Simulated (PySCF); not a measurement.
C5H12Si.
Cartesian coordinates in Å at the PBE0-D3(BJ)/def2-SVP level; atoms count from 1:
```xyz
18
C5H12Si angstrom
C     -2.6006   -0.5480   -0.1706
C     -1.1830   -0.5404   -0.6547
C     -0.2334    0.3015   -0.2136
C     -0.5369    1.3427    0.8316
C      1.1791    0.2348   -0.7210
Si     2.3292   -0.6679    0.4847
H     -3.0795    0.4399   -0.2808
H     -2.6689   -0.8095    0.9004
H     -3.2131   -1.2739   -0.7230
H     -0.9065   -1.2736   -1.4210
H     -1.1774    2.1405    0.4178
H      0.3765    1.8202    1.2144
H     -1.0779    0.9172    1.6916
H      1.5864    1.2470   -0.8908
H      1.2306   -0.2988   -1.6842
H      3.7374   -0.6604   -0.0238
H      2.3132   -0.0092    1.8279
H      1.8817   -2.0847    0.6457
```

Linear response at CAM-B3LYP/def2-SVPD (PySCF, frozen core in the response, non-relativistic).

Static isotropic polarisability: 91.44 au (13.55 Å³), principal values 76.1, 86.0, 112.2 au.

**Question.** What is the polarisability at 1064 nm and at the sodium D line?

**Answer.** 92.36 au at 1064 nm (+1.0 %), 94.57 au at 589.3 nm (+3.4 %). The rise at 589.3 nm is 3.40 times that at 1064 nm; a pure ω² law gives 3.26. The lowest singlet lies at 204 nm, shorter than both wavelengths.

**Question.** What is the isotropic C6 coefficient between two such molecules, C6 = (3/π)∫α(iω)² dω?

**Answer.** 3163 au (Eh·bohr⁶) by a ten-point quadrature over imaginary frequencies, which is 1890 eV·Å⁶ or 182 J·nm⁶/mol.

**Question.** Which effective excitation energy ω̄ makes London's formula C6 = (3/4)α²ω̄ exact here?

**Answer.** ω̄ = 4·C6/(3α²) = 0.504 Eh = 13.7 eV. A one-pole form α(ω) = α/(1 − ω²/ω̄²) fitted to the 1064 nm value gives 11.7 eV. London's choice of the ionisation energy (8.40 eV, ΔSCF at the same level) gives C6 = 1940 au, 39 % too low.

**Question.** How many electrons N does the Slater–Kirkwood formula C6 = (3/4)·√N·α^(3/2) need to give this C6?

**Answer.** N = (4·C6/3)²/α³ = 23.3; the species has 56 electrons in all.

**Question.** How anisotropic is the static polarisability, by Δα² = ½[(α1 − α2)² + (α2 − α3)² + (α3 − α1)²]?

**Answer.** Δα = 32.3 au, or 0.35 of the isotropic value.

**Question.** What molar refraction at the D line follows from R = (4π/3)·N_A·α′, with α′ the polarisability volume?

**Answer.** α′ = 14.01 Å³ gives R = 35.35 cm³/mol, for isolated, non-vibrating species.

**Question.** What three-body coefficient follows from the one-pole estimate C9 = (3/4)·α·C6?

**Answer.** 217000 au. This is an estimate from the two numbers above, not a computed integral.

**Question.** The lowest 10 singlets have (eV, f): 6.09, 0.038; 6.39, 0.342; 6.81, 0.011; 7.06, 0.021; 7.16, 0.042; 7.52, 0.039; 7.55, 0.003; 7.96, 0.022; 8.13, 0.031; 8.20, 0.024. What share of the static polarisability do they carry in the sum over states α = Σ f/ω²?

**Answer.** 9.48 au, 10.4 % of α; the largest term, 6.21 au, is that of the state at 6.39 eV. Their oscillator strengths add up to 0.57. Higher states carry the rest.

One conformer stands for the species.

Cost: the TDDFT CAM-B3LYP/def2-SVPD run behind this (18 atoms in its input) needed 3.4 min on one thread of Intel Xeon at 2.5 GHz, with a peak memory of 1 GiB. The host was shared with other jobs.
